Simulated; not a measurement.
Two members of one family (Series GeX2), computed with an electronic-structure code in the gas phase. The two geometries come from different levels. Binding counts from free atoms in the multiplicity of their measured ground term, without zero-point energy. A dash marks a value that wasn't run or was left out as unsound. The structures are stationary points that may keep the symmetry of their start.

First: GeCl2 (singlet, charge 0, PBE-D4/def2-TZVP geometry).

Cartesian coordinates in Å:
```
Ge 0.0303 -0.1444 0.9281
Cl -1.7092 0.1397 -0.3986
Cl 1.6789 0.0046 -0.5295
```

```csv
level,HOMO (eV),LUMO (eV),gap (eV),vertical IE (eV),vertical triplet (eV),binding per atom (eV)
r2SCAN-D4/def2-TZVP,-7.36,-3.86,3.49,10.30,2.65,2.84
PBE0-D4/def2-SVP,-8.02,-3.03,4.99,–,–,2.77
PBE0-D4/def2-TZVP,-8.17,-3.15,5.01,10.34,2.72,2.80
CAM-B3LYP-D4/def2-TZVP,-9.42,-2.14,7.28,–,–,2.72
LC-ωPBE/def2-TZVP,-10.68,-1.06,9.62,–,–,2.65
```

Second: GeBr2 (singlet, charge 0, PBE0-D4/def2-TZVP geometry).

```xyz
3

Ge    0.920   -0.337    0.162
Br   -1.000   -1.505   -0.497
Br    0.080    1.841    0.335
```

Q: Estimate the same table for the second.

A: 
```csv
level,HOMO (eV),LUMO (eV),gap (eV),vertical IE (eV),vertical triplet (eV),binding per atom (eV)
r2SCAN-D4/def2-TZVP,-7.03,-3.90,3.12,9.77,2.39,2.53
PBE0-D4/def2-SVP,-7.72,-3.17,4.55,–,–,2.47
PBE0-D4/def2-TZVP,-7.79,-3.22,4.58,9.81,2.45,2.49
CAM-B3LYP-D4/def2-TZVP,-9.00,-2.23,6.77,–,–,2.39
LC-ωPBE/def2-TZVP,-10.23,-1.18,9.05,–,–,2.30
```

Time and hardware: 20 timed runs behind this (inputs of 3 atoms) needed 0.81 to 17 s of wall time each (median 3.8 s), on 2 to 4 threads of AMD EPYC 7R13 or Intel Xeon at 2.5 GHz. Of these: PBE-D4/def2-TZVP relaxation, 2.1 s on 2 threads; PBE0-D4/def2-TZVP relaxation, 17 s on 4 threads. This isn't a like-for-like benchmark. The hosts were shared, and the program was a development build.
